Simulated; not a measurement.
Pa10+, 81 electrons, occupied as [Hg] 6p1. All-electron calculation, non-relativistic Kohn-Sham, LB94 model potential, spin-polarised, spherical densities, point nucleus; open shells are filled with parallel spins first (spin-orbit coupling, left out, can overturn this in heavy ions); relativity is left out, which matters for an element this heavy. Program: a radial shooting solver on a logarithmic mesh with Libxc functionals.

Unscreened Slater integrals over Kohn-Sham orbitals (eV). They are taken over the spin-up orbitals.

integral    value
F0(6p,6p)  15.263
F2(6p,6p)  8.4096
F0(6p,6s)  15.728
G1(6p,6s)  10.906
F0(6p,5d)  18.258
F2(6p,5d)  6.6293
G1(6p,5d)  1.8445
G3(6p,5d)  1.8828
F0(6p,5p)  18.566
F2(6p,5p)  6.1420
G0(6p,5p)  1.1401
G2(6p,5p)  1.5982
F0(6s,6s)  16.260
F0(6s,5d)  19.208
G2(6s,5d)  2.3939
F0(6s,5p)  19.556
G1(6s,5p)  1.6948
F0(5d,5d)  27.837
F2(5d,5d)  14.856
F4(5d,5d)  10.163
F0(5d,5p)  29.131
F2(5d,5p)  15.517
G1(5d,5p)  19.686
G3(5d,5p)  12.476
F0(5p,5p)  30.670
F2(5p,5p)  16.607

Derived for the open shells (J is the average intra-shell exchange parameter used in DFT+U). 6p: J = F2/5 = 1.682 eV.

Timing: the run behind this took 0.25 s of wall time on one thread (processor not recorded).
